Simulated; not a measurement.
Values are calculated unless marked as measured or tabulated.
Zn4+, configuration [Ar] 3d8. Code: a radial shooting solver on a logarithmic mesh with Libxc functionals. Model: Dirac Kohn-Sham, PBE, spin-unpolarised, spherical densities, finite nucleus; open shells fill j = l - 1/2 first; Fermi nuclear charge, rms radius 3.9283 fm.

Normalised radial functions P(r) = r R(r) (large component), r in bohr:

```
   r/bohr * 2p1/2, o 3p1/2, + 3d5/2 (the largest magnitude, 2.19, reaches the edge; | marks zero, & curves that meet)
 0.005477                             &
 0.006908                             &*
 0.008781                             &*
  0.01107                             &*
  0.01408                             +o*
  0.01775                             +o *
  0.02257                             +o  *
  0.02846                             + o   *
  0.03618                             +  o    *
  0.04563                             +   o      *
  0.05801                             +    o         *
  0.07316                             |+     o           *
    0.093                             |+      o              *
   0.1173                             | +      o                *
   0.1491                             |   +   o                  *
    0.188                             |    &                    *
    0.239                             |o      +             *
   0.3039                        o    |         +     *
   0.3832                  o          |         * +
   0.4872              o              |    *        +
   0.6144             o               | *           +
    0.781               o             *           +
    0.985                   o         *         +
    1.252                        o    *      +
    1.579                           o *   +
    2.007                            o* +
    2.532                             &+
```

2p1/2: eigenvalue -1087.8 eV, 0 radial nodes, <r> = 0.196 bohr, 90 % of the charge inside 0.321 bohr. 3p1/2: eigenvalue -150.59 eV, 1 radial node at r = 0.247 bohr, <r> = 0.690 bohr, 90 % of the charge inside 1.06 bohr. 3d5/2: eigenvalue -73.141 eV, 0 radial nodes, <r> = 0.775 bohr, 90 % of the charge inside 1.29 bohr.

Time and hardware: the calculation behind this took 0.08 s on one thread (processor not recorded).
